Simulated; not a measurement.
Isolated molecules relaxed with PBE0-D4/def2-TZVP; ΔE leaves out vibrations. CCSD(T)/CBS adds triple-zeta CCSD(T) − MP2 to the extrapolated MP2 energy (def2 sets, frozen cores). This one scheme is used for every species. Functionals use def2-TZVPP. HSE06 is defined as in plane-wave codes. Elements past krypton have def2 core potentials. For In outer-core shells are correlated without core-valence functions, which leaves a few kJ/mol of doubt a bond. Each species was taken in one conformer, which may not be the lowest.

Consider the redistribution: `C[O][InH][O]C` + `N#CB(F)Cl` → `C[O][InH][C]#N` + `COB(F)Cl`.

```json
{"level": "LDA (SPW92)", "ΔE (kcal/mol)": "-30.1", "difference from CCSD(T)/CBS": "0.1"}
{"level": "HSE06-D4", "ΔE (kcal/mol)": "-30.6", "difference from CCSD(T)/CBS": "-0.4"}
{"level": "BHLYP-D4", "ΔE (kcal/mol)": "-32.8", "difference from CCSD(T)/CBS": "-2.6"}
{"level": "ωB97X-V", "ΔE (kcal/mol)": "-31.3", "difference from CCSD(T)/CBS": "-1.1"}
{"level": "B2PLYP", "ΔE (kcal/mol)": "-29.9", "difference from CCSD(T)/CBS": "0.3"}
{"level": "LC-ωPBE", "ΔE (kcal/mol)": "-31.8", "difference from CCSD(T)/CBS": "-1.6"}
{"level": "HF/def2-SVP", "ΔE (kcal/mol)": "-36.1", "difference from CCSD(T)/CBS": "-5.9"}
{"level": "CCSD/def2-SVP", "ΔE (kcal/mol)": "-32.3", "difference from CCSD(T)/CBS": "-2.1"}
{"level": "HF/def2-QZVPP", "ΔE (kcal/mol)": "-35.4", "difference from CCSD(T)/CBS": "-5.2"}
{"level": "HF/CBS(def2)", "ΔE (kcal/mol)": "-35.4", "difference from CCSD(T)/CBS": "-5.2"}
{"level": "CCSD(T)/CBS", "ΔE (kcal/mol)": "-30.2", "difference from CCSD(T)/CBS": "0"}
```

Largest T1 diagnostic among the species: 0.017.

At CCSD(T), def2-SVP lies −1.5 kcal/mol from the extrapolated value and def2-TZVPP −1.4 kcal/mol. From PBE to PBE0 (25 % exact exchange), in def2-TZVPP and without D4, ΔE moves by −3.2 kcal/mol. Leaving LDA and LC-ωPBE aside and taking each functional with its dispersion term where it has one, the values, not all of them listed here, spread over 5.9 kcal/mol, from BHLYP-D4 to BLYP-D4. LDA lies −2.8 kcal/mol from PBE without D4.

CCSD(T)/CBS has its own doubt, a few kJ/mol and more with outer-core shells, so smaller differences from it don't rank the levels.

Wall times of runs on species here (5 to 12 atoms): BLYP-D4/def2-TZVPP single point (4 runs), 1.6 to 2.8 s each on 2 to 4 threads; PBE0-D4/def2-TZVPP single point (4 runs), 1.9 to 3.5 s each on 2 to 4 threads; HSE06-D4/def2-TZVPP single point, 2.9 s on 2 threads; wB97X-V/def2-TZVPP single point (4 runs), 4.6 to 10 s each on 2 to 4 threads; PBE0-D4/def2-TZVP relaxation (4 runs), 22 s to 2.6 min each on 2 to 4 threads; PBE0-D4/def2-TZVP vibrational analysis (4 runs), 48 s to 3.9 min each on 2 to 4 threads. They ran on various AMD EPYC and Arm Neoverse processors (where recorded). Some hosts were shared, so the times are rough. The program was a development build.
